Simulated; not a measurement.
Reactions of `OBC=S`.

Computed with an electronic-structure code on PBE0-D4/def2-TZVP structures; ΔE is electronic, products minus reactants. CBS: MP2 limit from def2 TZ/QZ plus the TZ coupled-cluster correction, frozen cores. This one scheme is used for every species. DFT in def2-TZVPP. One conformer a species, not always the lowest.

```
                                   reaction  CCSD(T)/CBS(def2) (kJ/mol)
              `OBC=S` + CH₄ → `CBC=S` + H₂O                         133
`OBC=S` + `CS[SiH3]` → `CS[SiH2]BO` + `C=S`                          41
           `OBC=S` + CH₃OH → `COC=S` + `BO`                          25
              `OBC=S` + H₂S → `S=CBS` + H₂O                          41
 `OBC=S` + `[AlH3]` → `O[BH][AlH2]` + `C=S`                           ?
          `OBC=S` + `CNC` → `CNCC=S` + `BO`                           ?
```

Problem. Fill in the missing values. (Best estimate.)

Solution. The program gave: `OBC=S` + `[AlH3]` → `O[BH][AlH2]` + `C=S`: +55.6 kJ/mol; `OBC=S` + `CNC` → `CNCC=S` + `BO`: +28.8 kJ/mol.

Largest T1 diagnostic: 0.019, for `CBC=S`.

Wall times of runs on species here (3 to 12 atoms): PBE0-D4/def2-TZVPP single point (16 runs), 0.2 to 4.4 s each; PBE0-D4/def2-TZVP vibrational analysis (13 runs), 0.8 to 98 s each. They ran on 2 to 4 threads of various AMD EPYC, Arm Neoverse and Intel Xeon processors (where recorded). Some hosts were shared, and the program was a development build.
